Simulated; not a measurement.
Saddle point of CH5BrOSi, singlet (CH₅BrOSi ([CH3][O][SiH2][Br]) → CH₄OSi ([CH2]1[O][SiH2]1) + HBr; bonds formed: Si1–C4, Br2–H5; bonds broken: Si1–Br2, C4–H5), PBE0-D4/def2-TZVP structure:

Si1  (-0.196, 0.798, 0.525)
Br2  (0.484, 1.004, -2.276)
O3  (-0.337, -0.511, 1.524)
C4  (0.032, -1.060, 0.224)
H5  (0.259, -0.088, -1.008)
H6  (-1.477, 1.433, 0.191)
H7  (0.975, 1.639, 0.803)
H8  (1.012, -1.536, 0.228)
H9  (-0.750, -1.680, -0.211)
(Å)

Energies are electronic, without zero-point energy. Barriers and step energies count from the start structure reached by relaxing down the imaginary mode; all methods use the PBE0-D4 structures, on which another method's saddle can fall below an end. Program: an electronic-structure code. Basis: def2-TZVPP, with def2-QZVPP for the basis limit. Cores are frozen in the correlated methods. Filled d shells of the heavier atoms are correlated. The def2 sets are not built for correlating such inner shells, so the correlated values are less sure here. B3LYP uses VWN-RPA correlation. Extrapolation: Hartree–Fock as exp(−7.88 √X), correlation as X^−2.97.

```json
{"method": "SPW92", "barrier (eV)": "2.817", "step energy (eV)": "2.760"}
{"method": "PBE-D4", "barrier (eV)": "2.936", "step energy (eV)": "2.684"}
{"method": "BLYP-D4", "barrier (eV)": "3.135", "step energy (eV)": "2.732"}
{"method": "r2SCAN-D4", "barrier (eV)": "?", "step energy (eV)": "2.861"}
{"method": "B97M-V", "barrier (eV)": "?", "step energy (eV)": "2.845"}
{"method": "PBE0-D4", "barrier (eV)": "3.213", "step energy (eV)": "2.894"}
{"method": "B3LYP-D4", "barrier (eV)": "3.354", "step energy (eV)": "2.907"}
{"method": "r2SCAN0-D4", "barrier (eV)": "3.344", "step energy (eV)": "3.006"}
{"method": "BHLYP-D4", "barrier (eV)": "3.687", "step energy (eV)": "3.157"}
{"method": "CAM-B3LYP-D4", "barrier (eV)": "?", "step energy (eV)": "2.978"}
{"method": "wB97X-V", "barrier (eV)": "3.461", "step energy (eV)": "2.960"}
{"method": "wB97M-V", "barrier (eV)": "3.407", "step energy (eV)": "2.934"}
{"method": "B2PLYP", "barrier (eV)": "3.418", "step energy (eV)": "2.920"}
{"method": "PBE-QIDH", "barrier (eV)": "3.412", "step energy (eV)": "3.015"}
{"method": "RPA on PBE", "barrier (eV)": "3.393", "step energy (eV)": "2.807"}
{"method": "HF", "barrier (eV)": "4.193", "step energy (eV)": "3.345"}
{"method": "MP2", "barrier (eV)": "3.403", "step energy (eV)": "2.950"}
{"method": "CCSD", "barrier (eV)": "3.596", "step energy (eV)": "2.973"}
{"method": "CCSD(T)", "barrier (eV)": "3.452", "step energy (eV)": "2.901"}
```

(1) Fill in the withheld barriers. (To be estimated.)

The T1 diagnostic stays at or below 0.012.

Results:

(1) The calculation gives: CAM-B3LYP-D4 3.490; r2SCAN-D4 3.149; B97M-V 3.327 eV. Each is the energy of the saddle less that of the start structure, by the same method.

For comparison, the barrier by CCSD(T) at an estimated basis limit (MP2 extrapolated from triple and quadruple zeta, plus CCSD(T) − MP2 in triple zeta) is 3.437 eV.

Labels in which every atom is bracketed show which atoms are joined, not bond orders.

For scale, one of the runs: CCSD(T)/def2-TZVPP, 222 basis functions, launched by `dft run in.yaml --threads 4 --pin off --events-out ev --progress --plain --max-ram 9574MiB`. Hardware: 4 CPU threads of an Arm Neoverse V1, shared host. Wall time 2.2 min; peak host memory 3.5 GiB.
